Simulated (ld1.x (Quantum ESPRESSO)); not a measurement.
The numbers below are computed, except where a source is named.
## Hardness and transferability of assorted potentials

Generated with ld1.x 7.5 (TM, RRKJ, ultrasoft, PAW), atompaw 4.2 or ONCVPSP 4.0.1. The cutoff is in Ry: for ld1.x and atompaw files where the sum of valence levels is converged to 10 mRy in a Bessel basis, for ONCV files where the hardest occupied wave has 1 mHa per electron of residual kinetic energy. The error is the largest all-electron minus pseudo excitation energy over each file’s own test configurations (ionisations up to +4, promotions, holes and added fractions of an electron), all of which were solved. The labels leave out finer settings (local radius, basis sizes, second energies), which also bear on the numbers. Spin-polarised tests are not counted. The rows are a selection from randomly drawn settings: files with unsolved tests, undetermined cutoffs or missed reference levels are left out.

A true bound ghost makes a file unfit for plane-wave use even where its test errors are small: the radial tests pick states by their node count and pass the ghost by.

| element | potential | cutoff (Ry) | largest error (meV) | bound ghosts |
| --- | --- | --- | --- | --- |
| O | PAW, LDA (PZ), scalar-relativistic, rc 0.75/1.00 (sp), local smoothed, core correction yes, reference 2s2 2p3 | 70 | +24 | none |
| Pd | TM semilocal, Wu–Cohen, scalar-relativistic, rc 1.50/1.45/1.50 (spd), local p, core correction yes, reference 4s2 4p6 4d9 5s0 5p0 | 70 | +1871 | none |
| Pm | TM semilocal, PBEsol, scalar-relativistic, rc 3.00/3.90/2.85/1.50 (spdf), local d, core correction no, reference 4f5 5d0 6s1.75 6p0 | 160 | -376 | none |
| Gd | TM, PBEsol, scalar-relativistic, rc 3.20/4.20/3.40 (spd), local s, core correction yes, reference 5d1 6s1.75 6p0.25 | 12 | -106 | none |

Question: Fill in the row for Br: TM, LDA (PZ), scalar-relativistic, rc 1.35/1.25/1.15 (spd), local s, core correction no, reference 4s2 4p4.75.

Answer: cutoff 80 Ry, largest error +15 meV, bound ghosts: p, d.

Question: Fill in the row for Am: ultrasoft, PBE, scalar-relativistic, rc 1.85/3.60/2.30/1.15 (spdf), local smoothed, core correction no, reference 5f7 6s2 6p6 6d0 7s1 7p0.

Answer: cutoff 140 Ry, largest error -25 meV, bound ghosts: none.

Question: Fill in the row for As: TM, revPBE, fully relativistic, rc 1.20/2.86/1.80 (spd), local smoothed, core correction yes, reference 4s2 4p2.

Answer: cutoff 60 Ry, largest error -44 meV, bound ghosts: s.

Timing: 7 timed runs behind this needed 1.2 to 3.4 s of wall time each (median 1.8 s), on one thread (processor not recorded).
